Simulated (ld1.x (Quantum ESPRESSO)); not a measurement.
Logarithmic derivatives: americium (Am), ultrasoft

| Property | Result |
| --- | --- |
| Element | Am (Z = 95) |
| Generator | ld1.x (Quantum ESPRESSO) 7.5 |
| Type | ultrasoft |
| Functional | PBE |
| Relativity | non-relativistic |
| Frozen core | [Xe] 4f14 5d10 |
| Valence charge | 17 |
| Reference configuration | 5f7 6s2 6p6 6d0 7s2 7p0 |
| Partial waves | 6s (bound): rcut 2.25, rcutus 2.60 bohr; 7s (bound): rcut 2.25, rcutus 2.60 bohr; 6p (bound): rcut 2.40, rcutus 2.60 bohr; 7p (bound, empty): rcut 2.40, rcutus 2.60 bohr; 6d (bound, empty): rcut 2.95, rcutus 3.30 bohr; 6d channel at 0.5 Ry: rcut 2.95, rcutus 3.30 bohr; 5f (bound): rcut 0.95, rcutus 1.30 bohr; 5f channel at 0.05 Ry: rcut 0.95, rcutus 1.30 bohr |
| Local potential | all-electron potential smoothed inside 3.10 bohr (lloc = -1) |
| Core correction | Bessel-smoothed model core inside 1.10 bohr |
| Augmentation charge | built from norm-conserving waves at rcut, not smoothed further |

The phase is arctan(r·u′/u) with u = r·R(r), unwrapped; energies in Ry, scanned from -5 to 5 Ry. A pole is an energy at which the radial function vanishes at the test radius. The pseudo phase is shifted by a multiple of π to meet the all-electron one at the reference energy, and phase errors are pseudo minus all-electron; the curves can meet again beyond the range given. Levels narrower than the energy grid can be missing from the lists of poles.

**Question.** For each channel, where are the poles, and over which energies does the pseudopotential scatter like the atom?

**Answer.**

```
channel  radius (bohr)  reference energy (Ry)  poles, all-electron       poles, pseudo  unbroken range about the reference energy with phases within 0.05 rad  phase error 1 Ry above the reference energy (rad)
      s           3.59                  -0.24          -2.60, 1.61  -2.70, -2.41, 2.43                                       not even at the reference energy                                             +0.329
      p           3.59                  -0.10          -1.50, 2.41  -1.59, -1.15, 4.10                                       not even at the reference energy                                             +1.234
      d           3.59                  -0.19           0.26, 4.09          0.18, 0.27                                       not even at the reference energy                                             -3.073
      f           3.59                  -0.68          -0.66, 2.41         -0.76, 2.35                                       not even at the reference energy                                             -0.033
```

An occupied level of the Bessel-basis test differs from the generator's by 1.07 Ry, so cutoffs and ghosts were not judged. The potential misses its own reference levels by up to 1.3 eV, so it is not fit for use.

Phases in the s channel:

| E (Ry) | all-electron | pseudo |
| --- | --- | --- |
| -5.00 | 1.436 | 4.576 |
| -4.74 | 1.431 | 4.572 |
| -4.48 | 1.426 | 4.566 |
| -4.22 | 1.421 | 4.560 |
| -3.96 | 1.414 | 4.553 |
| -3.70 | 1.406 | 4.544 |
| -3.44 | 1.396 | 4.531 |
| -3.18 | 1.382 | 4.512 |
| -2.92 | 1.355 | 4.460 |
| -2.66 | 0.147 | 1.460 |
| -2.40 | -1.733 | -1.589 |
| -2.14 | -1.768 | -1.728 |
| -1.88 | -1.793 | -1.761 |
| -1.62 | -1.820 | -1.788 |
| -1.36 | -1.855 | -1.816 |
| -1.10 | -1.903 | -1.850 |
| -0.84 | -1.976 | -1.897 |
| -0.58 | -2.105 | -1.964 |
| -0.32 | -2.384 | -2.075 |
| -0.06 | -3.086 | -2.287 |
| 0.20 | -3.958 | -2.765 |
| 0.46 | -4.340 | -3.595 |
| 0.72 | -4.506 | -4.142 |
| 0.98 | -4.596 | -4.382 |
| 1.24 | -4.654 | -4.505 |
| 1.50 | -4.697 | -4.579 |
| 1.76 | -4.731 | -4.629 |
| 2.02 | -4.762 | -4.667 |
| 2.28 | -4.792 | -4.697 |
| 2.54 | -4.824 | -4.723 |
| 2.80 | -4.861 | -4.747 |
| 3.06 | -4.908 | -4.770 |
| 3.32 | -4.978 | -4.795 |
| 3.58 | -5.096 | -4.822 |
| 3.84 | -5.350 | -4.854 |
| 4.10 | -6.055 | -4.897 |
| 4.36 | -7.026 | -4.959 |
| 4.62 | -7.418 | -5.063 |
| 4.88 | -7.577 | -5.280 |

Cost: the run behind this took 1.3 s on one thread (processor not recorded).
